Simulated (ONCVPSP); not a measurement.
## Pseudopotential generation for Pr (Z = 59): ONCV, PBE, scalar-relativistic.

```json
{
  "Element": "Pr (Z = 59)",
  "Generator": "ONCVPSP 4.0.1",
  "Type": "optimised norm-conserving Vanderbilt (ONCV)",
  "Functional": "PBE",
  "Relativity": "scalar-relativistic",
  "Frozen core": "[Kr] 4d10",
  "Valence charge": "13",
  "Reference configuration": "4f3 5s2 5p6 5d0.5 6s1.5",
  "Partial waves": "5s+6s: rc 2.30 bohr, ncon 4, nbas 7, qcut 6.4 1/bohr, 2 projectors; 5p: rc 2.85 bohr, ncon 5, nbas 9, qcut 5.1 1/bohr, 2 projectors, debl 2.1 Ha; 5d: rc 4.00 bohr, ncon 4, nbas 9, qcut 3.6 1/bohr, 2 projectors, debl 2.4 Ha; 4f: rc 1.40 bohr, ncon 4, nbas 8, qcut 11.5 1/bohr, 2 projectors, debl 2.1 Ha",
  "Local potential": "polynomial inside 1.15 bohr (lpopt 5, dvloc0 4 Ha)",
  "Core correction": "polynomial model core, fcfact 0.65"
}
```

Question: Does the generator finish with these settings?

Answer: No. ONCVPSP 4.0.1 stopped with "sratom123: lschfb convergence ERROR n,l,iter= 4 3 4": the all-electron bound-state solver failed for one shell.

Time and hardware: the ONCVPSP run behind this lasted 0.04 s of wall time on one thread (processor not recorded).
